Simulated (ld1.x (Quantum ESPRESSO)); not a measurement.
# Building the TM potential for Nd (LDA (PZ), scalar-relativistic).

ld1.x (Quantum ESPRESSO) 7.5 was run on this input:

```
&input
   title='Nd', zed=60., rel=1, dft='PZ', iswitch=3,
   config='[Xe] 4f3.5 5d0.5 6s2 6p0',
   nld=4, rlderiv=3.10, eminld=-5.0, emaxld=5.0, deld=0.02
 /
 &inputp
   pseudotype=2, tm=.true., lloc=-1, rcloc=1.85,
   nlcc=.true., new_core_ps=.true., rcore=1.00,
   file_pseudopw='Nd.UPF', file_wfcaegen='ae.wfc', file_wfcncgen='nc.wfc', file_beta='beta', file_chi='chi'
 /
4
5S  1  0   2.00   0.00  1.75  1.75  0.0
5P  2  1   6.00   0.00  2.85  2.85  0.0
5D  3  2   0.50   0.00  2.65  2.65  0.0
4F  4  3   3.50   0.00  1.10  1.10  0.0
 &test
   configts(1)='4f3.5 5s2 5p6 5d0.5 6s2 6p0'
 /
```

Command:

```bash
ld1.x < Nd.in > Nd.out
```

The program printed (shortened: banner, matrices, multipoles, cross overlaps and the repeated all-electron block are left out):

```
Program LD1 v.7.5
     --------------------------- All-electron run ----------------------------

     Nd
     scalar relativistic calculation

     atomic number is 60.00
     dft =PZ   lsd =0 sic =0 latt =0  beta=0.20 tr2=1.0E-14
     Exchange-correlation= PZ
                           (   1   1   0   0   0   0   0)
     mesh =1257 r(mesh) = 100.04854 a.u. xmin = -7.00 dx = 0.01250
     1 Ry =  13.60569312 eV, c = 137.03599908

     n l     nl                  e(Ry)          e(Ha)          e(eV)
     1 0     1S 1( 2.00)     -3187.1404     -1593.5702    -43363.2548
     2 0     2S 1( 2.00)      -515.7680      -257.8840     -7017.3810
     2 1     2P 1( 6.00)      -461.3027      -230.6513     -6276.3425
     3 0     3S 1( 2.00)      -112.0647       -56.0324     -1524.7179
     3 1     3P 1( 6.00)       -94.8874       -47.4437     -1291.0091
     4 0     4S 1( 2.00)       -22.4398       -11.2199      -305.3092
     4 1     4P 1( 6.00)       -16.8046        -8.4023      -228.6384
     3 2     3D 1(10.00)       -70.9971       -35.4985      -965.9642
     5 0     5S 1( 2.00)        -3.0986        -1.5493       -42.1585
     5 1     5P 1( 6.00)        -1.7224        -0.8612       -23.4346
     4 2     4D 1(10.00)        -8.7911        -4.3956      -119.6091
     4 3     4F 1( 3.50)        -0.3203        -0.1601        -4.3578
     5 2     5D 1( 0.50)        -0.1877        -0.0939        -2.5539
     6 0     6S 1( 2.00)        -0.2823        -0.1411        -3.8403
     6 1     6P 1( 0.00)        -0.0994        -0.0497        -1.3521

     final scf error:  4.0E-15 reached in  26 iterations

     Etot =  -19234.166792 Ry,   -9617.083396 Ha, -261694.170848 eV

     Ekin =   20467.474704 Ry,   10233.737352 Ha,  278474.179830 eV
     Encl =  -46717.248433 Ry,  -23358.624217 Ha, -635620.545736 eV
     Eh   =    7445.728871 Ry,    3722.864436 Ha,  101304.302098 eV
     Exc  =    -430.121934 Ry,    -215.060967 Ha,   -5852.107040 eV

     normalization and overlap integrals

     s(1S/1S) =  1.000000  <r> =   0.0236  <r2> =    0.0008  r(max) =   0.0151
     s(2S/2S) =  1.000000  <r> =   0.1010  <r2> =    0.0120  r(max) =   0.0857
     s(2P/2P) =  1.000000  <r> =   0.0888  <r2> =    0.0096  r(max) =   0.0693
     s(3S/3S) =  1.000000  <r> =   0.2667  <r2> =    0.0812  r(max) =   0.2449
     s(3P/3P) =  1.000000  <r> =   0.2647  <r2> =    0.0812  r(max) =   0.2389
     s(4S/4S) =  1.000000  <r> =   0.6072  <r2> =    0.4161  r(max) =   0.5659
     s(4P/4P) =  1.000000  <r> =   0.6428  <r2> =    0.4701  r(max) =   0.5875
     s(3D/3D) =  1.000000  <r> =   0.2419  <r2> =    0.0689  r(max) =   0.1956
     s(5S/5S) =  1.000000  <r> =   1.4593  <r2> =    2.3965  r(max) =   1.3076
     s(5P/5P) =  1.000000  <r> =   1.7084  <r2> =    3.3186  r(max) =   1.4816
     s(4D/4D) =  1.000000  <r> =   0.7057  <r2> =    0.5781  r(max) =   0.6176
     s(4F/4F) =  1.000000  <r> =   1.0516  <r2> =    1.5078  r(max) =   0.6575
     s(5D/5D) =  1.000000  <r> =   3.0617  <r2> =   11.5015  r(max) =   2.1829
     s(6S/6S) =  1.000000  <r> =   4.2670  <r2> =   20.6543  r(max) =   3.6443
     s(6P/6P) =  1.000000  <r> =   5.8630  <r2> =   39.3845  r(max) =   4.9192

     ------------------------ End of All-electron run ------------------------

     --------------------- Generating NC pseudopotential ---------------------

      Generating local potential from pseudized AE potential:
      Matching radius rcloc =   1.8500

      Local pseudo, rcloc= 1.832 Estimated cut-off energy=     7.41 Ry

      Computing core charge for nlcc:

       r > 1.01 : true rho core
      Core charge pseudized with two Bessel functions
      Integrated core pseudo-charge :  24.85

      Wfc   5S  rcut= 1.743  Using Troullier-Martins method

      Wfc   5P  rcut= 2.874  Using Troullier-Martins method

      Wfc   5D  rcut= 2.666  Using Troullier-Martins method

      Wfc   4F  rcut= 1.111  Using Troullier-Martins method

     ------------------- End of pseudopotential generation -------------------

     Computing logarithmic derivative in   3.11717
     Computing logarithmic derivative in   3.11717
     Computing the partial wave expansion
     R is outside the sphere for l=    0 j= 0.00
     R is outside the sphere for l=    1 j= 0.00
     R is outside the sphere for l=    2 j= 0.00
     R is outside the sphere for l=    3 j= 0.00

     ---------------------- Testing the pseudopotential ----------------------

     Nd
     scalar relativistic calculation

     atomic number is 60.00   valence charge is 14.00
     dft =PZ   lsd =0 sic =0 latt =0  beta=0.20 tr2=1.0E-14
     mesh =1257 r(mesh) = 100.04854 xmin = -7.00 dx = 0.01250

     n l     nl             e AE (Ry)        e PS (Ry)    De AE-PS (Ry)
     4 3     4F   1( 3.50)       -0.32029       -0.32022       -0.00007
     1 0     5S   1( 2.00)       -3.09859       -3.09861        0.00001
     2 1     5P   1( 6.00)       -1.72241       -1.72241        0.00000
     3 2     5D   1( 0.50)       -0.18770       -0.18770       -0.00000
     2 0     6S   1( 2.00)       -0.28226       -0.29364        0.01138  !
     3 1     6P   1( 0.00)       -0.09938       -0.10314        0.00376

     eps = 9.6E-15  iter = 14

     Etot =  -19234.166792 Ry,   -9617.083396 Ha, -261694.170848 eV
     Etotps =  -186.160948 Ry,     -93.080474 Ha,   -2532.848732 eV

     Ekin =     102.873376 Ry,      51.436688 Ha,    1399.663583 eV
     Encl =    -256.042584 Ry,    -128.021292 Ha,   -3483.636819 eV
     Ehrt =     100.443225 Ry,      50.221613 Ha,    1366.599701 eV
     Ecxc =     -90.963447 Ry,     -45.481723 Ha,   -1237.620742 eV
     (Ecc =     -69.776179 Ry,     -34.888089 Ha,    -949.353278 eV)
     Epseu=     -42.471519 Ry,     -21.235759 Ha,    -577.854454 eV

     ---------------------- End of pseudopotential test ----------------------
```

ld1.x takes every shell without a wave as core, so the model core holds the 6s electrons as well and exchange and correlation see them twice. This cancels in the reference configuration, but the file is broken for other ones, and its errors say nothing about a proper core correction.

Generation and configuration tests took about 2.2 s on one core of a shared server CPU.
